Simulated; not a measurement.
Reactions of Br2Sn, SMILES `[Br][Sn][Br]`.

Program: an electronic-structure code. Geometries: PBE0-D4/def2-TZVP. ΔE: electronic, gas phase. CBS: MP2 limit from def2 TZ/QZ plus the TZ coupled-cluster correction, frozen cores. This one scheme is used for every species. Functionals use def2-TZVPP. def2 core potentials past Kr. For Br, Hf, Sn outer-core shells are correlated without core-valence functions, which leaves a few kJ/mol of doubt a bond. Scalar relativity is left out up to krypton. Each species was taken in one conformer, which may not be the lowest.

```csv
reaction,CCSD(T)/CBS(def2) (kcal/mol)
`[Br][Sn][Br]` + `[F][Hf]([Cl])([Cl])[Cl]` → `[F][Sn][Br]` + `[Cl][Hf]([Cl])([Cl])[Br]`,?
`[Br][Sn][Br]` + `[CH3][SnH]([OH])[OH]` → `[CH3][Sn][Br]` + `[OH][SnH]([OH])[Br]`,13.4
`[Br][Sn][Br]` + H–F → `[F][Sn][Br]` + HBr,11.0
`[Br][Sn][Br]` + H₂O → `[OH][Sn][Br]` + HBr,20.2
`[Br][Sn][Br]` + HCl → `[Cl][Sn][Br]` + HBr,?
`[Br][Sn][Br]` + CH₃OH → `C[O][Sn][Br]` + HBr,16.4
`[Br][Sn][Br]` + `[CH3][AlH][SH]` → `[CH3][Sn][Br]` + `[SH][AlH][Br]`,2.1
`[Br][Sn][Br]` + NH₃ → `[NH2][Sn][Br]` + HBr,23.9
```

Fill in the missing values. (Best estimate.)

The program gave: `[Br][Sn][Br]` + `[F][Hf]([Cl])([Cl])[Cl]` → `[F][Sn][Br]` + `[Cl][Hf]([Cl])([Cl])[Br]`: +13.5 kcal/mol; `[Br][Sn][Br]` + HCl → `[Cl][Sn][Br]` + HBr: +3.6 kcal/mol.

Largest T1 diagnostic: 0.015, for `C[O][Sn][Br]`.

Wall-clock times of runs on species here (2 to 10 atoms): PBE0-D4/def2-TZVPP single point (19 runs), 0.15 to 6 s each on 2 to 4 threads; PBE0-D4/def2-TZVP vibrational analysis (19 runs), 0.8 s to 2.5 min each on 2 to 4 threads, plus one NVIDIA H100 GPU for one of the runs. They ran on various AMD EPYC, Arm Neoverse and Intel Xeon processors (where recorded). Some hosts and some GPUs were shared, and the program was a development build.
